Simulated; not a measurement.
Consider the isomerisation: `C[SiH2][SiH](C)F` → `CC[SiH2][SiH2]F`.

Gas-phase electronic energies from the program, PBE0-D4/def2-TZVP geometries. CBS: MP2 limit from def2 TZ/QZ plus the TZ coupled-cluster correction, frozen cores. DFT in def2-TZVPP. B3LYP here is the variant with VWN-RPA as its local correlation; programs differ in this. Each species was taken in one conformer, which may not be the lowest.

`C[SiH2][SiH](C)F`:

Cartesian coordinates in Å:
```
C 0.381 -0.105 -2.532
Si -0.602 -0.378 -0.957
Si 0.591 0.286 0.951
C -0.392 0.143 2.524
F 1.032 1.827 0.760
H 0.639 0.950 -2.644
H 1.309 -0.681 -2.513
H -0.194 -0.412 -3.408
H -0.941 -1.823 -0.798
H -1.890 0.372 -1.012
H 1.855 -0.496 1.075
H 0.190 0.493 3.380
H -1.314 0.727 2.470
H -0.663 -0.902 2.702
```

`CC[SiH2][SiH2]F`:

Cartesian coordinates in Å:
```
C -0.663 0.841 -2.064
C -0.627 0.678 -0.547
Si 0.627 -0.595 0.040
Si 0.627 -0.822 2.372
F -0.849 -1.225 2.874
H -0.918 -0.100 -2.559
H -1.404 1.584 -2.368
H 0.306 1.162 -2.454
H -0.395 1.633 -0.064
H -1.611 0.380 -0.170
H 2.007 -0.192 -0.363
H 0.349 -1.921 -0.582
H 0.987 0.455 3.048
H 1.563 -1.880 2.838
```

```csv
level,ΔE (kcal/mol),difference from CCSD(T)/CBS
PBE-D4,14.6,0.3
r2SCAN-D4,15.5,1.2
PBE0-D4,14.6,0.3
B3LYP-D4,14.4,0.1
ωB97X-V,14.1,-0.2
ωB97M-V,14.9,0.6
B2PLYP,14.3,0.0
PBE,14.5,0.2
r2SCAN,15.5,1.2
PBE0,14.5,0.2
B3LYP,14.3,0.0
HF/def2-TZVPP,13.2,-1.1
MP2/def2-TZVPP,14.4,0.1
SCS-MP2/def2-TZVPP,13.5,-0.8
CCSD/def2-TZVPP,13.8,-0.5
CCSD(T)/def2-TZVPP,13.9,-0.4
HF/def2-QZVPP,13.1,-1.2
MP2/def2-QZVPP,14.6,0.3
SCS-MP2/def2-QZVPP,13.7,-0.6
HF/CBS(def2),13.1,-1.2
MP2/CBS(def2),14.7,0.4
CCSD/CBS(def2),14.2,-0.1
CCSD(T)/CBS,14.3,0
```

Largest T1 diagnostic among the species: 0.011.

In def2-TZVPP, CCSD(T) changes the Hartree–Fock value by +0.7 kcal/mol (the triples alone add +0.1 kcal/mol) and MP2 changes it by +1.2 kcal/mol.

CCSD(T)/CBS has its own doubt, a few kJ/mol and more with outer-core shells, so smaller differences from it don't rank the levels.

Wall times of runs on species here (14 atoms): PBE-D4/def2-TZVPP single point (2 runs), 1.6 to 3.3 s each; r2SCAN-D4/def2-TZVPP single point (2 runs), 2.5 to 6.5 s each; B3LYP-D4/def2-TZVPP single point (2 runs), 3.1 to 7 s each; wB97M-V/def2-TZVPP single point (2 runs), 6.5 to 16 s each; PBE0-D4/def2-TZVP relaxation (2 runs), 13 to 45 s each; CCSD(T)/def2-TZVPP single point (2 runs), 4.3 to 15 min each. They ran on 4 threads of AMD EPYC 9R45 or Arm Neoverse V1. The hosts were shared, and the program was a development build.
